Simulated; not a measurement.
Problem. Isoelectronic series with 2 electrons, each ion in its NIST ground configuration. Method: Dirac Kohn-Sham, LDA (Slater exchange, Perdew-Wang correlation), spin-unpolarised, spherical densities, finite nucleus; Fermi nuclear charge, rms radius of each element as measured or else 0.836 A^(1/3) + 0.57 fm; computed with a radial shooting solver on a logarithmic mesh with Libxc functionals. Total energies (hartree) and mean radii <r> (bohr):

| ion | configuration | E (hartree) | 1s1/2 |
|---|---|---|---|
| Po82+ | [He] | -7807.3598 | 0.01547 |
| Fm98+ | [He] | -11754.0997 | 0.01195 |
| Hs106+ | [He] | -14256.1767 | 0.01047 |

Estimate the row of U90+ ([He]).

Solution. E (hartree) -9628.0278; 1s1/2 0.01360.

Time and hardware: 4 timed runs behind this took 0.01 s of wall time each, on one thread (processor not recorded).
